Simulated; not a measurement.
Values are calculated unless marked as measured or tabulated.
Removal energies from the radon ion Rn12+, [Xe] 4f14 5d6, by Delta-SCF beside the eigenvalue of the level emptied. Code: a radial shooting solver on a logarithmic mesh with Libxc functionals. Model: non-relativistic Kohn-Sham, PBE, spin-polarised, spherical densities, point nucleus. Open shells are filled with parallel spins first.

removed from,final configuration,Delta-SCF (eV),-eigenvalue (eV)
5d,[Xe] 4f14 5d5,243.68,232.72
5p,[Kr] 4d10 4f14 5s2 5p5 5d6,317.69,305.74
5s,[Kr] 4d10 4f14 5s1 5p6 5d6,360.21,347.84
4f,[Xe] 4f13 5d6,464.98,443.12

Cost: 5 timed runs behind this took 0.22 to 0.27 s of wall time each (median 0.22 s), on one thread (processor not recorded).
